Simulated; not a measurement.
## Molecular dynamics of BrH2O2, charge -1

input.yaml

```yaml
crystal:
  periodic: [false, false, false]
  atoms:
    - { symbol: Br, position_ang: [0.065844, 0.373065, -2.036415] }
    - { symbol: O, position_ang: [-0.001497, -0.904067, 0.866846] }
    - { symbol: O, position_ang: [-0.063342, 0.538263, 1.129128] }
    - { symbol: H, position_ang: [0.030291, -0.875668, -0.138597] }
    - { symbol: H, position_ang: [-0.031297, 0.868408, 0.179038] }
total_charge: -1
basis:
  gaussian: { orbitals: def2-SVP }
hamiltonian:
  xc: pbe
md:
  timestep: 0.5
  n_steps: 100
  ensemble: nve_milne
  temperature: 1000.0
  initial_velocities: maxwell_boltzmann
  seed: 740554
scf:
  lower_state_search: "off"
```

Run as:

```bash
$ dft run input.yaml --threads 1 --pin off --max-ram 2048MiB --backend cpu --events-out ev --progress --plain --runs-dir out
```

It starts from a relaxed structure.

Output, in part (one step line in 2, the closing report, with atoms numbered from 0):

```
md step     0: t =     0.00 fs  T =  1000.0 K  F+E_penalty+E_count = -74146.22334279 eV  E_kin = 0.387780 eV  conserved = -74145.83556279 eV  (14 SCF iters)
md step     2: t =     1.00 fs  T =   867.1 K  F+E_penalty+E_count = -74146.17176561 eV  E_kin = 0.336238 eV  conserved = -74145.83552746 eV  (20 SCF iters)
md step     4: t =     2.00 fs  T =   621.4 K  F+E_penalty+E_count = -74146.07655246 eV  E_kin = 0.240950 eV  conserved = -74145.83560222 eV  (20 SCF iters)
md step     6: t =     3.00 fs  T =   525.4 K  F+E_penalty+E_count = -74146.03933253 eV  E_kin = 0.203749 eV  conserved = -74145.83558353 eV  (20 SCF iters)
md step     8: t =     4.00 fs  T =   579.7 K  F+E_penalty+E_count = -74146.06041733 eV  E_kin = 0.224804 eV  conserved = -74145.83561299 eV  (19 SCF iters)
md step    10: t =     5.00 fs  T =   597.5 K  F+E_penalty+E_count = -74146.06729605 eV  E_kin = 0.231709 eV  conserved = -74145.83558749 eV  (20 SCF iters)
md step    12: t =     6.00 fs  T =   493.8 K  F+E_penalty+E_count = -74146.02698082 eV  E_kin = 0.191477 eV  conserved = -74145.83550414 eV  (19 SCF iters)
md step    14: t =     7.00 fs  T =   298.6 K  F+E_penalty+E_count = -74145.95139503 eV  E_kin = 0.115789 eV  conserved = -74145.83560629 eV  (20 SCF iters)
md step    16: t =     8.00 fs  T =   164.8 K  F+E_penalty+E_count = -74145.89950322 eV  E_kin = 0.063901 eV  conserved = -74145.83560213 eV  (21 SCF iters)
md step    18: t =     9.00 fs  T =   279.8 K  F+E_penalty+E_count = -74145.94415775 eV  E_kin = 0.108493 eV  conserved = -74145.83566482 eV  (21 SCF iters)
md step    20: t =    10.00 fs  T =   540.4 K  F+E_penalty+E_count = -74146.04509089 eV  E_kin = 0.209551 eV  conserved = -74145.83553996 eV  (20 SCF iters)
md step    22: t =    11.00 fs  T =   650.3 K  F+E_penalty+E_count = -74146.08770773 eV  E_kin = 0.252175 eV  conserved = -74145.83553226 eV  (20 SCF iters)
md step    24: t =    12.00 fs  T =   559.3 K  F+E_penalty+E_count = -74146.05252688 eV  E_kin = 0.216884 eV  conserved = -74145.83564285 eV  (19 SCF iters)
md step    26: t =    13.00 fs  T =   499.6 K  F+E_penalty+E_count = -74146.02934824 eV  E_kin = 0.193751 eV  conserved = -74145.83559733 eV  (19 SCF iters)
md step    28: t =    14.00 fs  T =   609.5 K  F+E_penalty+E_count = -74146.07198036 eV  E_kin = 0.236357 eV  conserved = -74145.83562373 eV  (19 SCF iters)
md step    30: t =    15.00 fs  T =   763.5 K  F+E_penalty+E_count = -74146.13155174 eV  E_kin = 0.296081 eV  conserved = -74145.83547057 eV  (20 SCF iters)
md step    32: t =    16.00 fs  T =   833.5 K  F+E_penalty+E_count = -74146.15878769 eV  E_kin = 0.323197 eV  conserved = -74145.83559107 eV  (20 SCF iters)
md step    34: t =    17.00 fs  T =   791.3 K  F+E_penalty+E_count = -74146.14244418 eV  E_kin = 0.306856 eV  conserved = -74145.83558791 eV  (20 SCF iters)
md step    36: t =    18.00 fs  T =   647.4 K  F+E_penalty+E_count = -74146.08663718 eV  E_kin = 0.251063 eV  conserved = -74145.83557447 eV  (20 SCF iters)
md step    38: t =    19.00 fs  T =   515.7 K  F+E_penalty+E_count = -74146.03560030 eV  E_kin = 0.199995 eV  conserved = -74145.83560557 eV  (20 SCF iters)
md step    40: t =    20.00 fs  T =   549.2 K  F+E_penalty+E_count = -74146.04854154 eV  E_kin = 0.212979 eV  conserved = -74145.83556276 eV  (20 SCF iters)
md step    42: t =    21.00 fs  T =   637.7 K  F+E_penalty+E_count = -74146.08294397 eV  E_kin = 0.247291 eV  conserved = -74145.83565283 eV  (20 SCF iters)
md step    44: t =    22.00 fs  T =   549.2 K  F+E_penalty+E_count = -74146.04852932 eV  E_kin = 0.212982 eV  conserved = -74145.83554776 eV  (19 SCF iters)
md step    46: t =    23.00 fs  T =   330.3 K  F+E_penalty+E_count = -74145.96366164 eV  E_kin = 0.128080 eV  conserved = -74145.83558170 eV  (20 SCF iters)
md step    48: t =    24.00 fs  T =   204.8 K  F+E_penalty+E_count = -74145.91498119 eV  E_kin = 0.079415 eV  conserved = -74145.83556654 eV  (21 SCF iters)
md step    50: t =    25.00 fs  T =   207.7 K  F+E_penalty+E_count = -74145.91609569 eV  E_kin = 0.080530 eV  conserved = -74145.83556525 eV  (21 SCF iters)
md step    52: t =    26.00 fs  T =   236.5 K  F+E_penalty+E_count = -74145.92731618 eV  E_kin = 0.091698 eV  conserved = -74145.83561816 eV  (21 SCF iters)
md step    54: t =    27.00 fs  T =   263.2 K  F+E_penalty+E_count = -74145.93758906 eV  E_kin = 0.102081 eV  conserved = -74145.83550807 eV  (20 SCF iters)
md step    56: t =    28.00 fs  T =   284.7 K  F+E_penalty+E_count = -74145.94596954 eV  E_kin = 0.110395 eV  conserved = -74145.83557433 eV  (21 SCF iters)
md step    58: t =    29.00 fs  T =   261.0 K  F+E_penalty+E_count = -74145.93676644 eV  E_kin = 0.101210 eV  conserved = -74145.83555596 eV  (20 SCF iters)
md step    60: t =    30.00 fs  T =   231.4 K  F+E_penalty+E_count = -74145.92541204 eV  E_kin = 0.089747 eV  conserved = -74145.83566484 eV  (20 SCF iters)
md step    62: t =    31.00 fs  T =   336.9 K  F+E_penalty+E_count = -74145.96626848 eV  E_kin = 0.130638 eV  conserved = -74145.83563070 eV  (20 SCF iters)
md step    64: t =    32.00 fs  T =   512.2 K  F+E_penalty+E_count = -74146.03416000 eV  E_kin = 0.198623 eV  conserved = -74145.83553708 eV  (20 SCF iters)
md step    66: t =    33.00 fs  T =   572.7 K  F+E_penalty+E_count = -74146.05769438 eV  E_kin = 0.222085 eV  conserved = -74145.83560892 eV  (20 SCF iters)
md step    68: t =    34.00 fs  T =   565.6 K  F+E_penalty+E_count = -74146.05488372 eV  E_kin = 0.219313 eV  conserved = -74145.83557037 eV  (20 SCF iters)
md step    70: t =    35.00 fs  T =   581.3 K  F+E_penalty+E_count = -74146.06104385 eV  E_kin = 0.225412 eV  conserved = -74145.83563157 eV  (20 SCF iters)
md step    72: t =    36.00 fs  T =   599.2 K  F+E_penalty+E_count = -74146.06787126 eV  E_kin = 0.232375 eV  conserved = -74145.83549610 eV  (20 SCF iters)
md step    74: t =    37.00 fs  T =   621.0 K  F+E_penalty+E_count = -74146.07636980 eV  E_kin = 0.240822 eV  conserved = -74145.83554753 eV  (20 SCF iters)
md step    76: t =    38.00 fs  T =   679.3 K  F+E_penalty+E_count = -74146.09898639 eV  E_kin = 0.263402 eV  conserved = -74145.83558458 eV  (20 SCF iters)
md step    78: t =    39.00 fs  T =   731.1 K  F+E_penalty+E_count = -74146.11906706 eV  E_kin = 0.283500 eV  conserved = -74145.83556747 eV  (20 SCF iters)
md step    80: t =    40.00 fs  T =   660.2 K  F+E_penalty+E_count = -74146.09163573 eV  E_kin = 0.256025 eV  conserved = -74145.83561082 eV  (20 SCF iters)
md step    82: t =    41.00 fs  T =   469.0 K  F+E_penalty+E_count = -74146.01743561 eV  E_kin = 0.181872 eV  conserved = -74145.83556321 eV  (20 SCF iters)
md step    84: t =    42.00 fs  T =   363.5 K  F+E_penalty+E_count = -74145.97663817 eV  E_kin = 0.140940 eV  conserved = -74145.83569797 eV  (20 SCF iters)
md step    86: t =    43.00 fs  T =   387.8 K  F+E_penalty+E_count = -74145.98598867 eV  E_kin = 0.150380 eV  conserved = -74145.83560862 eV  (20 SCF iters)
md step    88: t =    44.00 fs  T =   382.5 K  F+E_penalty+E_count = -74145.98388752 eV  E_kin = 0.148312 eV  conserved = -74145.83557509 eV  (20 SCF iters)
md step    90: t =    45.00 fs  T =   307.7 K  F+E_penalty+E_count = -74145.95486985 eV  E_kin = 0.119316 eV  conserved = -74145.83555386 eV  (20 SCF iters)
md step    92: t =    46.00 fs  T =   206.1 K  F+E_penalty+E_count = -74145.91544458 eV  E_kin = 0.079923 eV  conserved = -74145.83552206 eV  (19 SCF iters)
md step    94: t =    47.00 fs  T =   147.7 K  F+E_penalty+E_count = -74145.89286867 eV  E_kin = 0.057263 eV  conserved = -74145.83560579 eV  (20 SCF iters)
md step    96: t =    48.00 fs  T =   211.6 K  F+E_penalty+E_count = -74145.91760499 eV  E_kin = 0.082063 eV  conserved = -74145.83554185 eV  (20 SCF iters)
md step    98: t =    49.00 fs  T =   408.7 K  F+E_penalty+E_count = -74145.99405368 eV  E_kin = 0.158475 eV  conserved = -74145.83557885 eV  (21 SCF iters)
md step   100: t =    50.00 fs  T =   625.7 K  F+E_penalty+E_count = -74146.07814697 eV  E_kin = 0.242625 eV  conserved = -74145.83552160 eV  (20 SCF iters)
Total energy: -74146.07816883 eV, -2724.8181146875 hartree
Atom 0 at     0.066653     0.390645    -2.074144 Å, force     0.001910    -0.143964     0.254071 eV/Å
Atom 1 at    -0.008223    -0.912701     1.046315 Å, force     0.127050    -2.414330    -0.952604 eV/Å
Atom 2 at    -0.061747     0.481380     1.128494 Å, force    -0.044227     1.943852    -0.380746 eV/Å
Atom 3 at     0.032534    -1.115398     0.043357 Å, force    -0.061830     0.716250     0.865183 eV/Å
Atom 4 at    -0.016190     0.754506     0.149383 Å, force    -0.022903    -0.101807     0.214095 eV/Å
Dipole moment:     0.013656    -0.041905    -0.239571 e Å
```

The run went to its last step. The conserved energy stayed within 0.049 meV per atom of its start (net change 0.0082 meV per atom), so the integration is sound. A run of 0.05 ps of so small a system gives no equilibrium averages. Limits of this set-up: an anion without diffuse functions, the dipole of an ion depends on the origin.

The same pairs are bonded in the first frame and the last. Pairs count as bonded within 1.25 times the sum of covalent radii (0.12 Å more for H–H).

Last frame:

```xyz
5
Properties=species:S:1:pos:R:3
Br 0.067 0.391 -2.074
O -0.008 -0.913 1.046
O -0.062 0.481 1.129
H 0.033 -1.115 0.043
H -0.016 0.754 0.149
```

Run time: 120 s on 1 thread of Intel(R) Xeon(R) Processor @ 2.70GHz, with other jobs on the host, peak memory 0.1 GiB.
